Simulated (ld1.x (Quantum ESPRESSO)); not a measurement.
**u(r) = r·R(r): atom against pseudo-atom (Am)**

Columns: radius, all-electron u(r) and pseudo u(r) of the 7p shell (level -9.77 eV) of americium in the configuration [Xe] 4f14 5d10 5f7 6s2 6p6 6d0 7s0 7p0; PBE, scalar-relativistic, ultrasoft scheme, ld1.x (Quantum ESPRESSO) 7.5.

```csv
r (bohr),all-electron,pseudo
0.128,-0.0651,0.0159
0.255,0.1178,0.0609
0.382,-0.0195,0.1287
0.510,-0.1581,0.2104
0.638,-0.1518,0.2942
0.765,-0.0509,0.3685
0.893,0.0747,0.4250
1.020,0.1803,0.4565
1.148,0.2507,0.4605
1.275,0.2831,0.4378
1.402,0.2827,0.3923
1.530,0.2563,0.3290
1.658,0.2108,0.2548
1.785,0.1528,0.1763
1.912,0.0872,0.0974
2.040,0.0172,0.0204
2.168,-0.0534,-0.0529
2.295,-0.1218,-0.1219
2.422,-0.1871,-0.1871
2.550,-0.2486,-0.2486
2.678,-0.3049,-0.3049
2.805,-0.3553,-0.3553
2.932,-0.4000,-0.4000
3.060,-0.4393,-0.4393
3.188,-0.4729,-0.4729
3.315,-0.5005,-0.5005
```

Problem. How many radial nodes do the two functions have?

Solution. The all-electron 7p function has n − l − 1 = 5 (the table is too coarse to show those close to the nucleus); the pseudo-wave has 1, since 1 lower shell of the same l stays in the valence.

Problem. At about which radius was the pseudo-wave matched?

Solution. 2.45 bohr. The columns agree to 0.0005 from 2.29 bohr on; several derivatives are matched, so the curves merge somewhat inside the radius.

Problem. Is the pseudo-wave norm-conserving?

Solution. No, it belongs to an ultrasoft set: the norm inside the radius is not constrained, and the difference is carried by the augmentation charge.

The run behind this took 3.2 s of wall time on one thread (processor not recorded).
